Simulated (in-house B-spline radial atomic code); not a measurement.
# Response and correlation of neutral radon

Closed shell [Xe] 4f14 5d10 6s2 6p6. Computed with an all-electron radial atomic-structure program (B-spline basis): Dirac-Hartree-Fock, relativistic RPA (time-dependent Dirac-Hartree-Fock) for the response and second-order many-body perturbation theory for correlation, no-pair Dirac-Coulomb Hamiltonian, finite nucleus, speed of light scaled by 100 (non-relativistic limit).

| multipole (bohr³, bohr⁵, bohr⁷) | uncoupled | coupled RPA |
| --- | --- | --- |
| dipole | 34.772 | 34.137 |
| quadrupole | 231.1 | ? |
| octupole | 3997.6 | 5911.8 |

Q: What is the coupled quadrupole polarisability?

A: 310.46 atomic units, +34 % against the uncoupled value.

Q: Which subshells carry the dipole polarisability?

A: 6p3/2 65.8 %, 6p1/2 32.9 %, 5d5/2 0.5 %.

Q: What does the dipole shielding factor come to?

A: The dipole shielding factor is 1.000, against the exact N/Z = 86/86 = 1.000 of the non-relativistic theorem.

Dipole polarisability at imaginary frequency:

| u (Eh) | α(iu) (bohr³) |
| --- | --- |
| 0 | 34.14 |
| 0.02 | 34.06 |
| 0.05 | 33.69 |
| 0.1 | 32.44 |
| 0.15 | 30.59 |
| 0.2 | 28.39 |
| 0.3 | 23.77 |
| 0.4 | 19.61 |
| 0.5 | 16.19 |
| 0.7 | 11.37 |
| 1 | 7.328 |
| 1.5 | 4.266 |
| 2 | 2.883 |
| 3 | 1.645 |
| 5 | 0.778 |
| 10 | 0.2622 |

Q: What dispersion coefficients follow for two such atoms?

A: C6 = (3/π)∫α(iu)²du = 426.5 hartree·bohr⁶ and C8 = 20280 hartree·bohr⁸.

Lowest J = 1 odd-parity excitations:

```json
{"energy (eV)": "8.1167", "oscillator strength": "3.83e-08", "leading channel": "6p1/2 → s1/2", "weight": "0.566"}
{"energy (eV)": "8.4975", "oscillator strength": "0.465", "leading channel": "6p3/2 → s1/2", "weight": "0.664"}
{"energy (eV)": "8.9605", "oscillator strength": "7.73e-10", "leading channel": "6p3/2 → d3/2", "weight": "0.435"}
{"energy (eV)": "9.7745", "oscillator strength": "1.17e-07", "leading channel": "6p1/2 → d3/2", "weight": "0.5"}
{"energy (eV)": "10.045", "oscillator strength": "0.622", "leading channel": "6p3/2 → d5/2", "weight": "0.593"}
{"energy (eV)": "10.188", "oscillator strength": "6.86e-07", "leading channel": "6p1/2 → s1/2", "weight": "0.633"}
{"energy (eV)": "10.245", "oscillator strength": "0.129", "leading channel": "6p3/2 → s1/2", "weight": "0.66"}
{"energy (eV)": "10.457", "oscillator strength": "6.06e-09", "leading channel": "6p3/2 → d3/2", "weight": "0.51"}
```

Second-order correlation energy by the highest angular momentum of the excited pair (hartree): s -0.02393, p -0.2481, d -0.8641, f -1.877, g -1.55, h -0.5688, i -0.2641, k -0.1335.

Q: What is the second-order correlation energy at the partial-wave limit?

A: The listed waves sum to -5.5296 hartree; extrapolating the increments as (l + 1/2)⁻⁴ gives -5.8024 hartree, -1.84 eV per electron.

The run behind this took 55 s on one thread (processor not recorded).
